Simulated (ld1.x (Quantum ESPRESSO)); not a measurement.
## PBE PAW dataset for thorium (Th), scalar-relativistic all-electron reference.

thorium (Th), PAW, made with ld1.x (Quantum ESPRESSO) 7.5 (PBE, scalar-relativistic). Core [Rn], reference 5f0 6d2 7s1 7p0 (charge +1). Waves: 7s (bound): rcut 2.75, rcutus 3.70 bohr; 7s channel at 0.75 Ry: rcut 2.75, rcutus 3.70 bohr; 7p (bound, empty): rcut 3.55, rcutus 4.75 bohr; 7p channel at 1.9 Ry: rcut 3.55, rcutus 4.75 bohr; 6d (bound): rcut 2.40, rcutus 2.80 bohr; 6d channel at 4.25 Ry: rcut 2.40, rcutus 2.80 bohr; 5f (bound, empty): rcut 1.45, rcutus 1.60 bohr; 5f channel at 1.6 Ry: rcut 1.45, rcutus 1.60 bohr. Local part: all-electron potential smoothed inside 1.55 bohr (lloc = -1). Core correction: Bessel-smoothed model core, default radius (core density twice the valence density). Augmentation charge: PSQ, inside the norm-conserving radii.

All-electron outer shells of the reference configuration (PBE, scalar-relativistic, ld1.x):

```
shell  level (eV)  outermost node (bohr)  outermost maximum (bohr)
   6s      -51.90                   0.81                      1.42
   6p      -29.33                   0.93                      1.67
   5f       -9.78                   0.46                      1.15
   7s       -9.46                   1.81                      3.40
   6d       -8.65                   1.12                      2.37
   7p       -5.49                   2.24                      4.43
```

**Question.** Does this generation succeed?

**Answer.** No. ld1.x (Quantum ESPRESSO) 7.5 stopped with "run_pseudo: Errors in PS-KS equation": the pseudo-atom solver did not find the valence states with the expected number of nodes, which is the usual sign of a ghost state. Before that it printed "Warning: n=1, l=0 expected 0 nodes, found 1".

Cost: the calculation behind this lasted 1.3 s of wall time on one thread (processor not recorded).
